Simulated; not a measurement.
Results of a calculation; reference values are marked as such.
Species: Pm3+. Configuration: [Xe] 4f4 (the NIST ground configuration).

Level of theory: scalar-relativistic Kohn-Sham, SCAN, spin-polarised, spherical densities, finite nucleus; open shells are filled with parallel spins first (spin-orbit coupling, left out, can overturn this in heavy ions); meta-GGA in the generalised Kohn-Sham scheme; Fermi nuclear charge, rms radius 4.962 fm (a radial shooting solver on a logarithmic mesh with Libxc functionals).

Energy parts (Ry):
| part | energy |
|---|---|
| total | -20040.6117 |
| kinetic | 21374.7172 |
| electron-nucleus | -48596.2098 |
| Hartree | 7638.7592 |
| exchange-correlation | -457.8783 |

Orbitals (lengths in bohr, moments of r in powers of bohr; <r^-3> diverges for s and p1/2; r(90%) holds 90 % of the orbital's charge):
1s up: occ. 1; eigenvalue (Ry) -3316.115; r(90%) 0.0419
1s down: occ. 1; eigenvalue (Ry) -3316.115; r(90%) 0.0419
2s up: occ. 1; eigenvalue (Ry) -542.6017; r(90%) 0.153
2s down: occ. 1; eigenvalue (Ry) -542.5985; r(90%) 0.153
2p up: occ. 3; eigenvalue (Ry) -484.4950; <r^-3> 9579; r(90%) 0.142
2p down: occ. 3; eigenvalue (Ry) -484.4929; <r^-3> 9580; r(90%) 0.142
3s up: occ. 1; eigenvalue (Ry) -120.8490; r(90%) 0.382
3s down: occ. 1; eigenvalue (Ry) -120.7321; r(90%) 0.381
3p up: occ. 3; eigenvalue (Ry) -102.4665; <r^-3> 1969; r(90%) 0.387
3p down: occ. 3; eigenvalue (Ry) -102.3462; <r^-3> 1973; r(90%) 0.387
3d up: occ. 5; eigenvalue (Ry) -77.29751; <r^-3> 267.0; r(90%) 0.369
3d down: occ. 5; eigenvalue (Ry) -77.19930; <r^-3> 267.6; r(90%) 0.368
4s up: occ. 1; eigenvalue (Ry) -26.23055; r(90%) 0.849
4s down: occ. 1; eigenvalue (Ry) -25.93592; r(90%) 0.849
4p up: occ. 3; eigenvalue (Ry) -20.15652; <r^-3> 429.8; r(90%) 0.910
4p down: occ. 3; eigenvalue (Ry) -19.85646; <r^-3> 429.1; r(90%) 0.910
4d up: occ. 5; eigenvalue (Ry) -11.56250; <r^-3> 48.74; r(90%) 1.03
4d down: occ. 5; eigenvalue (Ry) -11.24957; <r^-3> 48.62; r(90%) 1.03
5s up: occ. 1; eigenvalue (Ry) -5.22542; r(90%) 2.00
5s down: occ. 1; eigenvalue (Ry) -5.09470; r(90%) 2.04
5p up: occ. 3; eigenvalue (Ry) -3.68844; <r^-3> 64.60; r(90%) 2.32
5p down: occ. 3; eigenvalue (Ry) -3.58799; <r^-3> 61.15; r(90%) 2.35
4f up: occ. 4; eigenvalue (Ry) -2.41185; <r^-3> 6.203; r(90%) 1.57

The highest occupied level is 4f up at -32.815 eV. The spin density at the nucleus is 3.44 e/bohr^3 (1s 0.02, 2s -0.59, 3s -10.01, 4s 1.97, 5s 12.05). For comparison, the ionisation energy in NIST's Atomic Spectra Database is 41.2 eV (semi-empirical). In exact Kohn-Sham theory the highest level is minus the ionisation energy, but local and semilocal functionals leave it too shallow, through self-interaction and a potential that decays too fast; potentials with the right tail come closer. The electron density at the nucleus is 5.136e+05 e/bohr^3 (large components only). Summed over all electrons, <r^2> = 36.70 bohr^2, which gives a Langevin (diamagnetic) susceptibility term of -29.1 x 10^-6 cm^3/mol. Spin moment in Bohr magnetons: 4. The density falls to 0.001 e/bohr^3 at r = 3.33 bohr.

Empty levels of this run are not shown, since the potential may be unsettled where no density lies.

Timing: the calculation behind this needed 0.28 s of wall time on one thread (processor not recorded).
